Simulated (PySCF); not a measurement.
Compound: C5H10Se.
Numbering: `[CH3:1][CH2:2]/[CH:3]=[CH:4]\[Se:5][CH3:6]` (hydrogens: H7, H8, H9 on C1; H10, H11 on C2; H12 on C3; H13 on C4; H14, H15, H16 on C6)

The closed-shell SCF was solved with PySCF and density fitting under several settings on one GFN2-xTB geometry (grid level 2 and gas phase unless stated).

```tsv
settings	basis functions	SCF cycles	E (Eh)	HOMO (eV)	LUMO (eV)	dipole (D)
PBE0/pcSseg-1	176	12	-2597.2698	-5.78	0.41	1.09
PBE0/def2-SVPD	221	12	-2597.1293	-5.80	0.18	1.09
```

Q: Estimate the row for these settings: LC-wPBE/def2-SVPD, start guess sap.

A: 
```
                          settings  basis functions  SCF cycles      E (Eh)  HOMO (eV)  LUMO (eV)  dipole (D)
LC-wPBE/def2-SVPD, start guess sap              221          16  -2597.2013      -8.32       1.93        1.14
```

Q: Over all rows, what range does the HOMO–LUMO gap span?

A: From 5.98 eV (PBE0/def2-SVPD) to 10.25 eV (LC-wPBE/def2-SVPD, start guess sap). The functional of the narrowest has 25 % exact exchange, that of the widest range-separated exact exchange.

Q: Compare two rows with the functional PBE0: PBE0/pcSseg-1 and PBE0/def2-SVPD. Which energy is lower, and by how much?

A: PBE0/pcSseg-1 (176 functions) lies 0.1405 Eh or 88 kcal/mol below PBE0/def2-SVPD (221 functions). The smaller set gives the lower energy; the two sets aren't nested, so the variational bound doesn't order them by size.

Whole jobs, the steps after the SCF included, on one thread, Arm Neoverse V2 (aarch64), on a shared host:

```json
{"settings": "PBE0/pcSseg-1", "work after the SCF": "shieldings, charges and field gradients", "wall time": "19 s", "peak memory": "0.75 GiB"}
{"settings": "PBE0/def2-SVPD", "work after the SCF": "6 singlets by full TDDFT, 2 Tamm–Dancoff triplets, polarisability", "wall time": "30 s", "peak memory": "0.91 GiB"}
{"settings": "LC-wPBE/def2-SVPD, start guess sap", "work after the SCF": "spin–spin couplings from 15 perturbed nuclei, spin–dipole term left out", "wall time": "63 s", "peak memory": "1.0 GiB"}
```

Cycle counts include a coarse-grid stage where the run had one.

Conformer computed: `[CH3:1][CH2:2]/[CH:3]=[CH:4]\[Se:5][CH3:6]`: C1–C2–C3–C4 -125°, C3–C4–Se5–C6 -179°.

One conformer stands for the species.
